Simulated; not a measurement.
Values are calculated unless marked as measured or tabulated.
Cf28+, 70 electrons, occupied as [Xe] 4f14 5d2.

Level of theory: Dirac Kohn-Sham, LB94 model potential, spin-unpolarised, spherical densities, finite nucleus; open shells fill j = l - 1/2 first; Fermi nuclear charge, rms radius 5.84 fm (estimated from 0.836 A^(1/3) + 0.57 fm) (a radial shooting solver on a logarithmic mesh with Libxc functionals).

Energy parts (Ry):
| part | energy |
|---|---|
| kinetic | 83533.1242 |
| electron-nucleus | -168124.0151 |
| Hartree | 20091.7978 |
(The LB94 potential has no energy functional, so no total or exchange-correlation energy is given.)

Orbitals (lengths in bohr, moments of r in powers of bohr; <r^-3> diverges for s and p1/2):
orbital  occ.  eigenvalue (Ry)       <r^4>  <r^-3>  small-component weight
1s1/2       2        -10017.87   1.384e-07       -                1.48e-01
2s1/2       2        -1966.015  0.00001811       -                3.54e-02
2p1/2       2        -1906.049  0.00001008       -                3.57e-02
2p3/2       4        -1516.199  0.00002140   44820                2.93e-02
3s1/2       2        -548.9612   0.0006404       -                1.23e-02
3p1/2       2        -520.6980   0.0005338       -                1.23e-02
3p3/2       4        -429.2896   0.0009189   11450                1.04e-02
3d3/2       4        -384.1445   0.0005708    2056                1.03e-02
3d5/2       6        -366.2739   0.0006639    1519                9.85e-03
4s1/2       2        -185.4536     0.01245       -                4.59e-03
4p1/2       2        -172.3141     0.01236       -                4.51e-03
4p3/2       4        -147.5450     0.01986    3152                3.78e-03
4d3/2       4        -126.5120     0.01973   543.3                3.59e-03
4d5/2       6        -122.0181     0.02233   389.8                3.42e-03
4f5/2       6        -94.42995     0.02012   101.9                3.11e-03
4f7/2       8        -93.16796     0.02129   94.57                3.04e-03
5s1/2       2        -81.99300      0.1687       -                1.77e-03
5p1/2       2        -76.35692      0.1855       -                1.70e-03
5p3/2       4        -68.86389      0.2737   976.5                1.46e-03
5d3/2       2        -60.11150      0.3343   160.1                1.33e-03
5d5/2       0        -58.79358      0.3667   115.7                1.28e-03

The highest occupied level is 5d3/2 at -817.86 eV. The electron density at the nucleus is 1.029e+07 e/bohr^3. The density falls to 0.001 e/bohr^3 at r = 1.48 bohr. Summed over all electrons, <r^2> = 8.173 bohr^2, which gives a Langevin (diamagnetic) susceptibility term of -6.47 x 10^-6 cm^3/mol.

Timing: the calculation behind this took 0.2 s of wall time on one thread (processor not recorded).
